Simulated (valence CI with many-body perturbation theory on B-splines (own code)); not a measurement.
Results of a calculation; reference values are marked as such.
# Hyperfine factors and g values of Cn⁶²⁺

Method: relativistic CI+MBPT: four valence electrons over a frozen Dirac-Fock core [Kr] 4d10, a basis of 7 s, 7 p, 7 d, 7 f, 4 g, 2 h functions for each j, with the one-electron correlation potential Σ1 (screened to all orders), the two-electron term Σ2, the three-electron term Σ3, Breit, model QED; selected single and double excitations, second order for the rest, scaled by the run's own slope (own B-spline code, finite nucleus).

No measured spectrum was set against this ion. As an estimate, large intervals hold to a few tenths of a per cent, small ones and those within an open d or f shell to about a per cent. The list stops below the first excitations out of the core. The start configuration was taken from a lighter ion of the sequence.

A/g_I is the dipole constant over the nuclear g factor μ/I (μ in nuclear magnetons, uniformly magnetised nucleus), B/Q the quadrupole constant per barn. Both hold the static response of the core; the bare values leave it out. Large factors of s and p1/2 electrons are usually good to 5 to 10 %; those of open d and f shells near neutrality can be off by tens of per cent, and small factors of p3/2, d and f electrons come from cancelling terms and can be off by a factor of two or in sign, in half-filled shells by more. B is blank for J = 1/2, where it vanishes, and for nearly pure S terms. Energies count from the lowest level. Levels with J = 0 are left out.

Levels are named by their leading jj configuration (3d3/2^4 stands for four electrons in 3d with j = 3/2), which in mixed levels can hold well under half, so a name can repeat and another be missing. Letters in brackets count levels of one name in rising energy.

```tsv
Level	E (cm⁻¹)	g	A/g_I (MHz)	A/g_I bare	B/Q (MHz/b)	B/Q bare
(4f5/2^4) J=4	0	0.797	29800	29200	-24800	-22400
(4f5/2^4) J=2	59035	0.847	28800	28800	20100	18100
(4f5/2^3 4f7/2) J=5 [a]	315110	0.948	22700	23100	-17200	-15600
(4f5/2^3 4f7/2) J=4 [a]	347560	0.938	24000	24500	-22000	-19500
(4f5/2^3 4f7/2) J=1 [a]	363970	0.284	56400	53300	4560	4010
(4f5/2^3 4f7/2) J=6 [a]	370390	0.957	22700	23200	383	158
(4f5/2^3 4f7/2) J=7	376440	0.972	22300	22900	17300	15100
(4f5/2^3 4f7/2) J=3 [a]	379810	0.931	24500	25000	-22000	-19500
(4f5/2^3 4f7/2) J=8	380520	0.983	21900	22700	34700	30300
(4f5/2^3 4f7/2) J=2 [a]	384280	0.787	31000	30600	-9430	-8190
(4f5/2^3 4f7/2) J=3 [b]	392830	1.072	16900	18000	24900	22100
(4f5/2^3 4f7/2) J=2 [b]	408920	1.259	8820	11200	-10200	-9580
(4f5/2^3 4f7/2) J=5 [b]	430800	1.032	19200	20200	5800	4520
(4f5/2^3 4f7/2) J=4 [b]	466830	1.092	16400	17700	30800	27000
(4f5/2^3 4f7/2) J=1 [b]	496610	1.490	-5020	-1930	8110	7100
(4f5/2^3 4f7/2) J=6 [b]	526730	1.028	19700	20700	36000	31500
(4f5/2^3 4f7/2) J=4 [c]	528340	1.052	18400	19500	11600	10200
(4f5/2^3 4f7/2) J=3 [c]	563360	1.110	15300	16700	6120	5190
(4f5/2^3 4f7/2) J=5 [c]	563750	1.066	18300	19600	57000	50700
(4f5/2^3 4f7/2) J=2 [c]	565600	1.210	9720	11500	26400	23500
(4f5/2^2 4f7/2^2) J=6 [a]	660990	1.023	18900	19600	-9750	-8850
(4f5/2^2 4f7/2^2) J=7 [a]	693220	1.040	18600	19600	3490	2800
(4f5/2^2 4f7/2^2) J=8 [a]	705220	1.049	18500	19500	17400	14900
(4f5/2^2 4f7/2^2) J=4 [a]	713550	0.991	21400	22200	-21300	-18700
(4f5/2^2 4f7/2^2) J=5 [a]	714320	1.078	16300	17400	-8910	-8280
(4f5/2^2 4f7/2^2) J=2 [a]	723630	0.979	21600	22200	3550	2930
(4f5/2^2 4f7/2^2) J=3 [a]	728110	0.962	22300	22800	-16100	-14300
(4f5/2^2 4f7/2^2) J=1 [a]	740140	0.999	21200	22000	-2920	-2700
(4f5/2^2 4f7/2^2) J=9	742040	1.026	19400	20300	49000	43300
(4f5/2^2 4f7/2^2) J=2 [b]	742620	1.324	3980	6340	3430	3030
(4f5/2^2 4f7/2^2) J=8 [b]	749170	1.007	20200	21000	26100	23400
(4f5/2^2 4f7/2^2) J=4 [b]	754320	1.201	10100	11800	7020	5670
(4f5/2^2 4f7/2^2) J=6 [b]	764860	1.021	19700	20500	121	87.4
(4f5/2^2 4f7/2^2) J=5 [b]	766420	1.024	20000	21000	-6370	-5660
(4f5/2^2 4f7/2^2) J=2 [c]	767900	0.720	35300	34700	1750	1910
(4f5/2^2 4f7/2^2) J=4 [c]	768610	1.093	14900	15800	18200	16200
(4f5/2^2 4f7/2^2) J=3 [b]	776960	1.156	12000	13400	12100	10800
(4f5/2^2 4f7/2^2) J=7 [b]	777140	1.026	19800	20800	16000	14200
```

The run behind this took 92 s (wall time) on one thread of Intel Xeon at 2.3 GHz. The host was shared, so the time is rough.
